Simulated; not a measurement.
Isolated molecules relaxed with PBE0-D4/def2-TZVP; ΔE leaves out vibrations. CCSD(T)/CBS adds triple-zeta CCSD(T) − MP2 to the extrapolated MP2 energy (def2 sets, frozen cores). This one scheme is used for every species. Functionals use def2-TZVPP. One conformer a species, not always the lowest.

Reaction (formal loss of a carbene): `NBC(F)F` → `NBF` + `[CH]F`

| level | ΔE (kJ/mol) |
| --- | --- |
| BHLYP | 207.6 |
| SCS-MP2/def2-TZVPP | 210.4 |

Question: What does CCSD(T)/CBS give? (Best estimate.)

Answer: Computed: +209.8 kJ/mol. The listed levels differ from it by -2.2, 0.6 kJ/mol.

Largest T1 diagnostic among the species: 0.018.

Leaving LDA and LC-ωPBE aside and taking each functional with its dispersion term where it has one, the values, not all of them listed here, spread over 33.4 kJ/mol, from BLYP-D4 to PBE0-D4. LDA lies +56.4 kJ/mol from PBE without D4. The D4 term adds +9.2 kJ/mol with B3LYP and +4.9 kJ/mol with PBE0; it sums over pairs of atoms, weighted by their polarisabilities, and B3LYP, whose exchange is more repulsive, gets the larger term. From BLYP to BHLYP (50 % exact exchange), in def2-TZVPP and without D4, ΔE moves by +13.4 kJ/mol.

B3LYP here is the variant with VWN-RPA as its local correlation; programs differ in this.

CCSD(T)/CBS has its own doubt, a few kJ/mol and more with outer-core shells, so smaller differences from it don't rank the levels.

Wall times of runs on species here (3 to 9 atoms): BLYP-D4/def2-TZVPP single point (3 runs), 0.4 to 3 s each; LC-wPBE/def2-TZVPP single point (2 runs), 0.96 to 3.3 s each; CCSD(T)/def2-TZVPP single point (3 runs), 1.8 s to 3 min each; PBE0-D4/def2-TZVP vibrational analysis (3 runs), 5.5 s to 2.5 min each. They ran on 2 threads of Arm Neoverse V1 (where recorded). Some hosts were shared, and the program was a development build.
